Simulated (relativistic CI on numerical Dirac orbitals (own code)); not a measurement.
Computed by Dirac-Coulomb-Breit CI, separate exchange-only KLI orbitals for each configuration, model QED (radiative potential, 1s self-energy scaled to tabulated hydrogen-like ionisation energies), unscaled Slater integrals (own radial code, finite nucleus).

The strongest absorption lines from the ground level of an ion, among the configurations computed and to levels below about 493 eV (vacuum wavelength in Å, gf): 25.157 (0.003), 25.158 (0.019), 25.542 (0.075), 26.156 (6.9), 26.546 (0.028), 26.883 (0.0074), 27.106 (0.038), 27.273 (1).

Q: Which ion is it?
A. Bh LII
B. Bh L
C. Rg LVI
D. Mc LX

A: A. Bh LII has 56 electrons and the ground level 4s2 4p6 4d10 4f10 5I_8; the strongest line goes to 4s2 4p6 4d9 4f11 5I°_8. The pattern of lines fixes the number of electrons, and along that sequence the line energies rise steadily with the charge (about as its square where n changes within one kind of shell, about linearly where n is kept but much faster in heavy ions where fine structure, which grows about as Z⁴, sets the gap, and irregularly where shells cross), which fixes Z. Configurations outside the model, such as inner-shell arrays, can give stronger lines. At this charge energies of transitions that change n are usually good to better than 1 %, and those within a shell (Δn = 0) to a few per cent.

LS names give the leading component of a level, which can be under half, so a name can repeat, a term be missing and a line seem to break the LS rules.

The run behind this took 1.2 s of wall time on one thread (processor not recorded).
